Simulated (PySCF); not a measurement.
From a computed spectrum to the compound

A species of 11 atoms with charge 0 has these harmonic modes (PBE0, small Gaussian bases with core potentials, PySCF 2.14.0):

```tsv
cm⁻¹	km/mol	symmetry
-24	–	b2
-22	–	a2
37	2.9	a1
137	11.1	b1
149	0.0	a2
170	66.9	b2
180	43.5	a1
380	159.4	b1
380	15.8	a1
1184	1.5	b2
1184	0.1	b1
1185	0.0	a2
1186	3.7	a1
1215	628.9	b1
1236	177.8	a1
1469	0.2	b1
1469	0.0	a1
1470	0.0	a2
1470	0.1	b2
1477	113.3	b1
1482	37.8	a1
2925	386.8	b1
2929	114.3	a1
2980	60.8	b1
2981	141.3	a1
2984	0.0	a2
2984	198.5	b2
```

**Question.** Which species is it, and in which structure?

**Answer.** Sm(OCH3)2 (singlet in the valence; each metal's 4f electrons, 6 of them, lie in its core potential, out of spins and levels):
```xyz
11

Sm    0.0000    0.0000   -0.4048
O     1.9532    0.0000    0.5739
C     3.0603    0.0000    1.3843
H     4.0146    0.0000    0.8109
H     3.1095    0.8873    2.0541
H     3.1095   -0.8873    2.0541
O    -1.9532    0.0000    0.5739
C    -3.0603    0.0000    1.3843
H    -4.0146    0.0000    0.8109
H    -3.1095   -0.8873    2.0541
H    -3.1095    0.8873    2.0541
```
 Negative wavenumbers this small are taken as noise. An lcecp potential fixes the number of 4f electrons, so in runs with it no electron can move into or out of that shell.
 The answer isn't unique; the calculation gave this one.

Run time: the PySCF run behind this (11 atoms in its input) needed 2.9 min (wall time) on 2 threads of Intel Xeon Platinum 8488C (Sapphire Rapids). The host was shared, so the time is rough.
